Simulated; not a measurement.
Results of a calculation; reference values are marked as such.
All-electron atom: the oganesson ion Og0.7+ in [Rn] 5f14 6d10 7s2 7p5.3 (fractional occupations, a model configuration).

Code: a radial shooting solver on a logarithmic mesh with Libxc functionals. Model: scalar-relativistic Kohn-Sham, SCAN, spin-unpolarised, spherical densities, finite nucleus; meta-GGA in the generalised Kohn-Sham scheme; Fermi nuclear charge, rms radius 6.14 fm (estimated from 0.836 A^(1/3) + 0.57 fm).

Energy parts (hartree):
part                        energy
total                  -54165.1335
kinetic                 75595.2943
electron-nucleus      -147808.5187
Hartree                 18804.3090
exchange-correlation     -756.2181

Orbitals (lengths in bohr, moments of r in powers of bohr; <r^-3> diverges for s and p1/2):
orbital  occ.  eigenvalue (hartree)       <r>  <r^-3>
1s          2             -8191.644  0.008799       -
2s          2             -1717.262   0.03705       -
2p          6             -1234.944   0.03875  151100
3s          2             -467.6672   0.09755       -
3p          6             -339.7791    0.1092   40780
3d         10             -270.7077    0.1015    3266
4s          2             -138.3093    0.2081       -
4p          6             -97.02179    0.2383   12130
4d         10             -70.70927    0.2468   924.0
4f         14             -47.45645    0.2331   216.2
5s          2             -38.45319    0.4076       -
5p          6             -24.57864    0.4775    3592
5d         10             -14.75686    0.5342   248.3
5f         14              -5.94252    0.6106   45.83
6s          2              -8.33656    0.8054       -
6p          6              -4.34717     1.002   813.5
6d         10              -1.55865     1.297   40.69
7s          2              -1.23365     1.799       -
7p        5.3              -0.46555     2.587   98.88

The highest occupied level is 7p at -12.668 eV. The density falls to 0.001 e/bohr^3 at r = 4.54 bohr. The electron density at the nucleus is 7.181e+07 e/bohr^3 (large components only).

Time and hardware: the calculation behind this took 0.25 s of wall time on one thread (processor not recorded).
